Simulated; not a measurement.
Someone meant to run BLYP/3-21G on F3Y (SMILES [F][Y]([F])[F]), singlet, at a GFN2-xTB geometry (such geometries of metal compounds can be far from the true shape) (all electrons, no relativity).

The program was given this input:
Input:
```yaml
crystal:
  periodic: [false, false, false]
  atoms:
    - {symbol: Y, position_ang: [0.06440607, -0.13267464, -0.31224007]}
    - {symbol: F, position_ang: [-1.52788470, -0.68420205, 0.52720126]}
    - {symbol: F, position_ang: [-0.08680010, 1.74084587, -0.20597742]}
    - {symbol: F, position_ang: [1.33559184, -0.48172038, 1.03181646]}
basis:
  gaussian:
  orbitals: 3-21G.json
hamiltonian:
  xc: blyp
```
The basis file holds 3-21G in the JSON format of the Basis Set Exchange.

What the program printed (banner, timings and long lists left out):

```
Error: YAML parse error: error: line 9 column 11: `gaussian:` is empty; name the basis at `orbitals`, or remove the key
  --> <input>:9:11
   |
 7 |     - {symbol: F, position_ang: [1.33559184, -0.48172038, 1.03181646]}
 8 | basis:
 9 |   gaussian:
   |           ^ `gaussian:` is empty; name the basis at `orbitals`, or remove the key
10 |   orbitals: 3-21G.json
11 | hamiltonian:
   |
```

### Question
Find the mistake and give the fix.

### Answer
The block under gaussian lost its indent. The program stops before any SCF cycle: `Error: YAML parse error: error: line 9 column 11: 'gaussian:' is empty; name the basis at 'orbitals', or remove the key`. Mend: indent orbitals under gaussian.
Input:
```diff
   gaussian:
-  orbitals: 3-21G.json
+    orbitals: 3-21G.json
 hamiltonian:
```
The mended run converges to -3616.08238 Eh.
